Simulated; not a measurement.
Relaxed structures of CH5B2Cl, closed shell (PBE0-D4/def2-TZVP; forces vanish, vibrations not checked; lower isomers may exist, and structures with a doubtful reference or unclear bonds are left out; Å). Computed with an electronic-structure code (basis: def2-TZVPP); correlated methods freeze the cores.

Problem. Rank them by CCSD(T) energy, lowest first, and give each one's height above the lowest. Links in brackets join atoms within 1.22 times the sum of their covalent radii (1.1 for two metals). (An estimate is asked for; the value comes from the calculation.)
A.
a complex of CH₄B₂ ([H]1[BH]2[CH][BH]12) + HCl
```
9
angstrom
B -0.7658 0.5188 0.0518
C 0.0644 -0.3983 0.7803
B 0.8458 0.0771 -0.3258
Cl -1.1743 -3.2280 -1.1323
H 0.0110 0.8977 -0.9617
H -1.7910 1.0941 -0.0918
H -0.7386 -2.1550 -0.5673
H 0.0950 -1.0277 1.6498
H 1.8544 0.0959 -0.9465
```
B.
CH₅B₂Cl ([BH2][CH2][BH][Cl])
```
9
angstrom
B -0.6541 1.1550 0.0484
C 0.1080 -0.0680 0.6304
B 0.5660 -0.9569 -0.5531
Cl -0.1367 -2.5362 -0.8230
H -0.0928 1.9092 -0.6926
H -1.8035 1.3517 0.3133
H 1.0532 0.3571 1.0091
H -0.4282 -0.6096 1.4082
H 1.3881 -0.6023 -1.3407
```
C.
CH₅B₂Cl ([CH3][BH][BH][Cl])
```
9
angstrom
B -0.3793 0.0680 -0.0670
C 0.1566 -0.1455 1.3809
B 0.1641 -0.7436 -1.4129
Cl -0.6669 -2.2207 -1.8709
H 0.7360 -1.0539 1.5504
H -1.2265 0.9101 -0.2259
H 0.8337 0.7070 1.5552
H -0.6204 -0.0522 2.1438
H 1.0720 -0.4222 -2.1233
```

Solution. Computed: B (0.0 kJ/mol), C (34.9 kJ/mol), A (145.3 kJ/mol). Heights count from the lowest.

The T1 diagnostic stays at or below 0.012.

For scale, one of the runs: CCSD(T)/def2-TZVPP, 205 basis functions, launched by `dft run in.yaml --threads 2 --pin off --events-out ev --progress --plain --max-ram 4352MiB`. Time: 65 s of wall clock on 2 CPU threads of an Arm Neoverse V1; the host was shared. Peak host memory: 2.6 GiB.
